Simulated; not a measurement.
Values are calculated unless marked as measured or tabulated.
Rg0.7+, configuration [Hg] 5f14 6p(up 3, down 2.3) 6d10 7s1 (fractional occupations, a model configuration).

Level of theory: scalar-relativistic Kohn-Sham, BLYP, spin-polarised, spherical densities, finite nucleus; open shells are filled with parallel spins first (spin-orbit coupling, left out, can overturn this in heavy ions); Fermi nuclear charge, rms radius 6.05 fm (estimated from 0.836 A^(1/3) + 0.57 fm) (a radial shooting solver on a logarithmic mesh with Libxc functionals).

Energy parts (hartree):
part                        energy
total                  -45781.2445
kinetic                 60107.0837
electron-nucleus      -121551.4593
Hartree                 16335.2677
exchange-correlation     -672.1367

Orbitals (lengths in bohr, moments of r in powers of bohr):
| orbital | occ. | eigenvalue (hartree) | <1/r> |
|---|---|---|---|
| 1s up | 1 | -6890.607 | 182.7 |
| 1s down | 1 | -6890.604 | 182.7 |
| 2s up | 1 | -1396.455 | 43.15 |
| 2s down | 1 | -1396.453 | 43.15 |
| 2p up | 3 | -1056.345 | 30.99 |
| 2p down | 3 | -1056.343 | 30.99 |
| 3s up | 1 | -373.2845 | 15.41 |
| 3s down | 1 | -373.2829 | 15.41 |
| 3p up | 3 | -282.4245 | 12.12 |
| 3p down | 3 | -282.4229 | 12.12 |
| 3d up | 5 | -226.1132 | 10.92 |
| 3d down | 5 | -226.1116 | 10.92 |
| 4s up | 1 | -106.0269 | 6.740 |
| 4s down | 1 | -106.0244 | 6.740 |
| 4p up | 3 | -76.61782 | 5.502 |
| 4p down | 3 | -76.61528 | 5.502 |
| 4d up | 5 | -55.18970 | 4.924 |
| 4d down | 5 | -55.18699 | 4.924 |
| 4f up | 7 | -35.13869 | 4.566 |
| 4f down | 7 | -35.13611 | 4.566 |
| 5s up | 1 | -27.26704 | 3.188 |
| 5s down | 1 | -27.26223 | 3.188 |
| 5p up | 3 | -17.50909 | 2.613 |
| 5p down | 3 | -17.50460 | 2.613 |
| 5d up | 5 | -9.75051 | 2.228 |
| 5d down | 5 | -9.74472 | 2.228 |
| 6s up | 1 | -4.95311 | 1.439 |
| 6s down | 1 | -4.93389 | 1.440 |
| 5f up | 7 | -2.64859 | 1.781 |
| 5f down | 7 | -2.63855 | 1.783 |
| 6p up | 3 | -2.37489 | 1.103 |
| 6p down | 2.3 | -2.35175 | 1.104 |
| 7s up | 1 | -0.54067 | 0.5199 |
| 7s down | 0 | -0.51792 | 0.5167 |
| 6d up | 5 | -0.50709 | 0.7321 |
| 6d down | 5 | -0.48267 | 0.7313 |

The highest occupied level is 6d down at -13.134 eV. The configuration is held as typed, so some empty levels lie below it. Spin moment in Bohr magnetons: 1.7. The electron density at the nucleus is 3.698e+07 e/bohr^3 (large components only). Summed over all electrons, <r^2> = 71.73 bohr^2, which gives a Langevin (diamagnetic) susceptibility term of -56.8 x 10^-6 cm^3/mol.

The run behind this took 0.34 s of wall time on one thread (processor not recorded).
